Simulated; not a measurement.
A set of 12 reactions (isomerisation), with CCSD(T)/CBS values in kJ/mol:

```
                                        reaction      ΔE
                 `C=CO[SiH2]C` → `C=C([SiH3])OC`   176.1
                `C=CO[SiH2]C` → `OC1([SiH3])CC1`   181.4
`F[SiH](Cl)[O][GeH3]` → `[OH][GeH]([F])[SiH2]Cl`   199.5
                            `OB1CC1` → `BC(C)=O`   117.2
            `CCC1CCCCC1` → `CC[C@@H]1CCC[C@H]1C`    17.5
              `CO[SiH](F)C#N` → `N#COC(F)[SiH3]`   461.6
                 `CN(C)B[SiH3]` → `BN(C)[SiH2]C`  -120.6
          `[GeH3]/[CH]=C1\CS1` → `CC#C[S][GeH3]`   -29.2
         `F[SiH2]OC[SiH3]` → `FC([SiH3])O[SiH3]`   218.2
                  `C=CO[SiH2]C` → `CC1OC[SiH2]1`   182.6
                      `N/C=C1/CO1` → `N/C=C/C=O`  -169.1
           `CCC1CCCCC1` → `C[C@H]1CC[C@H](C)CC1`   -10.7
```

Computed with an electronic-structure code on PBE0-D4/def2-TZVP structures; ΔE is electronic, products minus reactants. CBS: MP2 limit from def2 TZ/QZ plus the TZ coupled-cluster correction, frozen cores. Double bonds are as drawn, so ΔE can hold a change between cis and trans. DFT in def2-TZVPP. B3LYP here is the variant with VWN-RPA as its local correlation; programs differ in this. For Ge outer-core shells are correlated without core-valence functions, which leaves a few kJ/mol of doubt a bond. Scalar relativity is left out up to krypton. Each species was taken in one conformer, which may not be the lowest. Close contacts that the SMILES don't draw, and that count in the energies: O···B 1.75 Å in `BC(C)=O`.

Problem. Give the mean, mean absolute and largest difference (level minus CCSD(T)/CBS, kJ/mol) for: PBE-D4, r2SCAN-D4, PBE0-D4, B3LYP-D4, ωB97M-V, B2PLYP, PBE, B3LYP, MP2/def2-TZVPP, HF/def2-QZVPP, MP2/def2-QZVPP, SCS-MP2/def2-QZVPP, HF/CBS(def2), CCSD/CBS(def2). (Estimate.)

Solution. The program gave:
```csv
level,mean,mean absolute,largest
PBE-D4,-11.8,17.5,-56.7
r2SCAN-D4,-4.2,6.5,-26.6
PBE0-D4,-7.2,12.2,-39.1
B3LYP-D4,-4.5,8.2,-23.7
ωB97M-V,-3.6,3.7,-17.4
B2PLYP,-2.8,5.2,-13.4
PBE,-12.0,17.6,-57.7
B3LYP,-4.8,9.1,-25.4
MP2/def2-TZVPP,0.2,3.9,8.9
HF/def2-QZVPP,2.3,14.6,-31.3
MP2/def2-QZVPP,1.7,5.4,15.6
SCS-MP2/def2-QZVPP,0.6,4.1,11.8
HF/CBS(def2),2.4,14.7,-31.4
CCSD/CBS(def2),1.5,2.7,5.9
```

The largest T1 diagnostic in the set is 0.017, for `BC(C)=O` (customary mark 0.02).

CCSD(T)/CBS is a level of theory with its own doubt, and the functionals carry their triple-zeta basis error, so these figures describe this set and don't rank the functionals.

Wall-clock times of runs on species here (9 to 24 atoms): PBE-D4/def2-TZVPP single point (21 runs), 0.9 to 25 s each on 2 to 5 threads, plus one NVIDIA H100 GPU for 4 of the runs; r2SCAN-D4/def2-TZVPP single point (21 runs), 1.6 to 28 s each on 2 to 5 threads, plus one NVIDIA H100 GPU for 4 of the runs; MP2/def2-QZVPP single point (21 runs), 6.5 to 34 s each on 2 to 5 threads, plus one NVIDIA H100 GPU for 4 of the runs; CCSD(T)/def2-TZVPP single point (21 runs), 17 s to 13 min each on 2 to 5 threads, plus one NVIDIA H100 GPU for 4 of the runs. They ran on various AMD EPYC, Arm Neoverse and Intel Xeon processors. The hosts and some GPUs were shared, so the times are rough. The program was a development build.
